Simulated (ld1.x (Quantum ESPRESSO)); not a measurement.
## Pseudopotential generation for U: PAW, PBEsol, scalar-relativistic.

uranium (U), PAW, made with ld1.x (Quantum ESPRESSO) 7.5 (PBEsol, scalar-relativistic). Core [Xe] 4f14 5d10, reference 5f3 6s2 6p6 6d1 7s2 7p0. Waves: 6s (bound): rcut 2.15, rcutus 2.30 bohr; 7s (bound): rcut 2.15, rcutus 2.30 bohr; 6p (bound): rcut 2.75, rcutus 3.55 bohr; 7p (bound, empty): rcut 2.75, rcutus 3.55 bohr; 6d (bound): rcut 2.25, rcutus 2.95 bohr; 6d channel at 0.3 Ry: rcut 2.25, rcutus 2.95 bohr; 5f (bound): rcut 1.10, rcutus 1.30 bohr; 5f channel at 1.15 Ry: rcut 1.10, rcutus 1.30 bohr. Local part: all-electron potential smoothed inside 2.25 bohr (lloc = -2). Core correction: Bessel-smoothed model core inside 0.90 bohr. Augmentation charge: BESSEL, radius 1.20 bohr.

All-electron outer shells of the reference configuration (PBEsol, scalar-relativistic, ld1.x):

| shell | level (eV) | outermost node (bohr) | outermost maximum (bohr) |
| --- | --- | --- | --- |
| 5p | -207.13 | 0.41 | 0.71 |
| 5d | -98.94 | 0.43 | 0.80 |
| 6s | -47.92 | 0.78 | 1.35 |
| 6p | -23.26 | 0.89 | 1.61 |
| 7s | -4.27 | 1.75 | 3.46 |
| 5f | -3.36 | 0.44 | 1.07 |
| 6d | -2.35 | 1.07 | 2.41 |
| 7p | -1.13 | 2.22 | 4.91 |

Calculated quality:

```
Configuration tests                       : test run stopped at test 3 of 7 (negative rho)
Lowest eigenvalue of the overlap operator : -0.22 (p channel); it is negative, so in a basis up to 400 Ry S is not positive definite and the file is unfit for use
```

The ghost test of this file was not conclusive. Its overlap operator is not positive definite in a basis up to 400 Ry (lowest eigenvalue p -0.22), so the file is unfit for use: the generalised eigenproblem breaks down once the basis is large enough, and its test numbers describe a broken file.

Generation and tests took about 2.4 s on one core of a shared server CPU.
